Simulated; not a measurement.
The numbers below are computed, except where a source is named.
Species: Sr3+. Configuration: [Ar] 3d10 4s2 4p5. Level of theory: scalar-relativistic Kohn-Sham, PBEsol, spin-polarised, spherical densities, finite nucleus; open shells are filled with parallel spins first (spin-orbit coupling, left out, can overturn this in heavy ions); Fermi nuclear charge, rms radius 4.224 fm (a radial shooting solver on a logarithmic mesh with Libxc functionals).

Local quantities along the radius. ELF = 1/(1 + alpha^2) is the electron localisation function; alpha = (tau - tau_W)/tau_unif compares the Pauli kinetic energy density with that of the uniform gas (summed over spins). tau is taken from the large components.

```
   r/bohr * ELF (the largest magnitude, 1, reaches the edge; | marks zero)
 0.001717 |                                                      *
 0.002218 |                                                      *
 0.002888 |                                                      *
 0.003731 |                                                      *
 0.004858 |                                                      *
 0.006326 |                                                      *
 0.008171 |                                                      *
  0.01064 |                                                      *
  0.01374 |                                                      *
   0.0179 |                                                     *
   0.0233 |                                                    *
   0.0301 |                                                *
   0.0392 |                                   *
  0.05063 |                   *
  0.06593 |                *
  0.08585 |                            *
   0.1109 |                                        *
   0.1444 |                                         *
   0.1865 |                           *
   0.2429 |              *
   0.3163 |                          *
   0.4086 |                                        *
    0.532 |                                        *
   0.6872 |                         *
   0.8948 |          *
    1.165 |                             *
    1.505 |                                             *
     1.96 |                                         *
    2.532 |                      *
    3.297 |  *
    4.293 *
```

On this mesh the ELF has minima near r = 0.058, 0.24, 0.89 bohr, which separate the shells, and maxima near 0.13 (0.78), 0.47 (0.78), 1.5 (0.83).

Cost: the calculation behind this needed 0.21 s (wall time) on one thread (processor not recorded).
